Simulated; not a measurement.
`C[SiH]1CO1` + `SS` → `SS[SiH]1CO1` + CH₄ at 298.15 K and 1 bar (ligand exchange at the Si–C bond).

Isolated molecules relaxed with PBE0-D4/def2-TZVP; ΔE leaves out vibrations. CBS: MP2 limit from def2 TZ/QZ plus the TZ coupled-cluster correction, frozen cores. This one scheme is used for every species. One conformer a species, not always the lowest.

| species | CCSD(T)/CBS energy (Eh) | H − E (kJ/mol) | S (J/(mol·K)) |
| --- | --- | --- | --- |
| `C[SiH]1CO1` | -443.95856 | 216.0 | 304.7 |
| `SS` | -796.74576 | 60.1 | 251.3 |
| `SS[SiH]1CO1` | -1200.26782 | 155.0 | 349.7 |
| CH₄ | -40.46206 | 127.4 | 186.2 |

H − E and S are ideal-gas, rigid-rotor, harmonic terms from PBE0-D4/def2-TZVP, for one conformer and one mirror image of each species. 1 Eh = 2625.50 kJ/mol, R = 8.31446 J/(mol·K).

Problem. By hand: ΔE, ΔH, ΔS and ΔG.

Solution. ΔE = (-1200.26782) + (-40.46206) − (-443.95856) − (-796.74576) = -0.02556 Eh = -67.1 kJ/mol. Δ(H − E) = 155.0 + 127.4 − 216.0 − 60.1 = 6.3, so ΔH = -60.8 kJ/mol. ΔS = 349.7 + 186.2 − 304.7 − 251.3 = -20.1 J/(mol·K). ΔG = -60.8 − 298.15 × (-20.1)/1000 = -54.8 kJ/mol.

Problem. By hand: the equilibrium constant, and the temperature at which ΔG would vanish if ΔH and ΔS stayed fixed.

Solution. log₁₀ K = −ΔG/(RT ln 10) = 9.6. ΔG = 0 at ΔH/ΔS = 3025 K, far beyond where these terms or the molecules hold.

ΔH outweighs TΔS. A doubt of 5 kJ/mol in ΔE shifts log₁₀ K by 0.9 here. Other conformers and mirror images would add mixing entropy, several J/(mol·K) or more a flexible species. These are equilibria of isolated gas molecules and say nothing of rates. Largest T1 diagnostic: 0.014 (customary marks: 0.02 for closed shells, 0.045 for open ones).

Wall-clock times of runs on species here (4 to 10 atoms): PBE0-D4/def2-TZVP relaxation (4 runs), 0.85 to 49 s each; PBE0-D4/def2-TZVP vibrational analysis (4 runs), 1.7 s to 2.8 min each. They ran on 2 to 4 threads of Arm Neoverse V2 (where recorded). Some hosts were shared, and the program was a development build.
